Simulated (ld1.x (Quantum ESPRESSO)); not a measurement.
## V (Z = 23): TM pseudisation with Wu–Cohen, scalar-relativistic reference atom.

The input file (ld1.x (Quantum ESPRESSO) 7.5):

```
&input
   title='V', zed=23., rel=1, dft='WC', iswitch=3,
   config='[Ar] 3d3 4s1.5 4p0',
   nld=3, rlderiv=3.50, eminld=-3.0, emaxld=5.0, deld=0.02
 /
 &inputp
   pseudotype=2, tm=.true., lloc=0,
   nlcc=.true.,
   file_pseudopw='V.UPF', file_wfcaegen='ae.wfc', file_wfcncgen='nc.wfc', file_beta='beta', file_chi='chi'
 /
3
4P  2  1   0.00   0.00  3.20  3.20  0.0
3D  3  2   3.00   0.00  1.10  1.10  0.0
4S  1  0   1.50   0.00  2.85  2.85  0.0
 &test
   configts(1)='3d3 4s1.5 4p0'
 /
```

Command:

```bash
ld1.x < V.in > V.out
```

Output (shortened: banner, matrices, multipoles, cross overlaps and the repeated all-electron block are left out):

```
[... start of the log left out ...]
     s(1S/1S) =  1.000000  <r> =   0.0665  <r2> =    0.0059  r(max) =   0.0435
     s(2S/2S) =  1.000000  <r> =   0.3085  <r2> =    0.1125  r(max) =   0.2565
     s(2P/2P) =  1.000000  <r> =   0.2742  <r2> =    0.0926  r(max) =   0.2074
     s(3S/3S) =  1.000000  <r> =   0.9492  <r2> =    1.0401  r(max) =   0.8204
     s(3P/3P) =  1.000000  <r> =   1.0170  <r2> =    1.2202  r(max) =   0.8411
     s(3D/3D) =  1.000000  <r> =   1.4155  <r2> =    2.6737  r(max) =   0.8954
     s(4S/4S) =  1.000000  <r> =   3.1597  <r2> =   11.4355  r(max) =   2.6899
     s(4P/4P) =  1.000000  <r> =   4.0870  <r2> =   19.3797  r(max) =   3.3686

     ------------------------ End of All-electron run ------------------------

     --------------------- Generating NC pseudopotential ---------------------

      Generating local pot.: lloc=0, matching radius rcloc =   2.8500

      Computing core charge for nlcc:

       r > 1.49 : true rho core
       r < 1.49 : rho core = a sin(br)/r    a=   3.96  b=   1.78

      Integrated core pseudo-charge :   4.44

      Wfc   4P  rcut= 3.204  Using Troullier-Martins method

      Wfc   3D  rcut= 1.094  Using Troullier-Martins method

     ------------------- End of pseudopotential generation -------------------

     Computing logarithmic derivative in   3.51935

 %%%%%%%%%%%%%%%%%%%%%%%%%%%%%%%%%%%%%%%%%%%%%%%%%%%%%%%%%%%%%%%%%%%%%%%%%%%%%%
     Error in routine run_pseudo (1):
     Errors in PS-KS equation
 %%%%%%%%%%%%%%%%%%%%%%%%%%%%%%%%%%%%%%%%%%%%%%%%%%%%%%%%%%%%%%%%%%%%%%%%%%%%%%

     stopping ...
```

The run stopped because the pseudo-atom solver did not find the valence states with the expected number of nodes, which is the usual sign of a ghost state.

The run took about 0.9 s on one core of a shared server CPU.
